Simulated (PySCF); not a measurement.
# Nuclear quadrupole coupling in `C#C[Si@@H]1C=C(C(=C)C)[SiH2]O1`

C7H10OSi2.
Geometry (GFN2-xTB, Å), atoms numbered from 1 in this order:
```
atom  x, y, z in Å
C1     3.9213   -0.3741    2.1225
C2     3.2492    0.1162    1.2550
Si3    2.1935    0.8877   -0.0550
C4     0.3696    0.8466    0.4047
C5    -0.3804    0.0602   -0.3909
C6    -1.8152   -0.1411   -0.2364
C7    -2.4866   -0.9267   -1.0781
C8    -2.5207    0.5578    0.8910
Si9    0.6588   -0.7753   -1.7467
O10    2.1057   -0.1238   -1.3511
H11    4.5142   -0.8085    2.8759
H12    2.7280    2.1548   -0.5432
H13   -0.0490    1.3976    1.2347
H14   -1.9966   -1.4358   -1.8898
H15   -3.5476   -1.0868   -0.9804
H16   -2.0890    0.2660    1.8476
H17   -3.5785    0.3069    0.8953
H18   -2.4189    1.6377    0.7895
H19    0.7792   -2.2217   -1.5955
H20    0.3580   -0.3271   -3.1032
```

Field gradients from the PBE0/pcSseg-1 density (PySCF, non-relativistic), principal values in atomic units, ordered |Vxx| ≤ |Vyy| ≤ |Vzz|:

```
atom      Vxx      Vyy     Vzz
 O10  -0.2900  -0.6563  0.9463
```

**Question.** Find the asymmetry η = (Vxx − Vyy)/Vzz and the couplings χ = eQV/h (234.96 MHz × Q in barn × V in au), with Q(17O) = −0.0256 b.

**Answer.** 
```json
{"atom": "O10", "environment": "siloxane oxygen", "nucleus": "17O", "η": "0.39", "χzz (MHz)": "-5.69", "χxx (MHz)": "1.74", "χyy (MHz)": "3.95"}
```

The tensor is traceless: Vxx + Vyy + Vzz = 0.

**Question.** What is Vzz at O10 in SI units (1 au = 9.71736 × 10²¹ V/m²)?

**Answer.** 0.9463 au = 9.195 × 10²¹ V/m².

**Question.** And the gradient at the other heavy atoms, for which no coupling is worked out here?

**Answer.** 
```csv
atom,environment,Vzz (au),η
C1,terminal alkyne carbon,-0.369,0.10
C2,alkyne carbon,-0.357,0.02
Si3,oxygen-bound silicon,-0.480,0.95
C4,alkene CH carbon,0.356,0.31
C5,fully substituted alkene carbon,0.397,0.37
C6,fully substituted alkene carbon,0.341,0.55
C7,terminal =CH2 carbon,0.289,0.45
C8,allylic carbon,0.066,0.40
Si9,oxygen-bound silicon,0.576,0.26
```

Were the hydrogens deuterons (Q(2H) = 0.00286 b), χzz would run from 109 kHz (H12, H20 and H19) to 259 kHz (H11).

Isolated species at its GFN2-xTB geometry (one conformer only). GFN2-xTB bond lengths can be off by several hundredths of an ångström, more for odd bonds, and the gradients follow them. The basis is small and wasn't made for field gradients, so the couplings can be 20 % off.

Cost: the PBE0/pcSseg-1 NMR shielding run behind this (20 atoms in its input) needed 92 s of wall time on one thread of Arm Neoverse N1, with a peak memory of 0.99 GiB. The host was shared, so the time is rough.
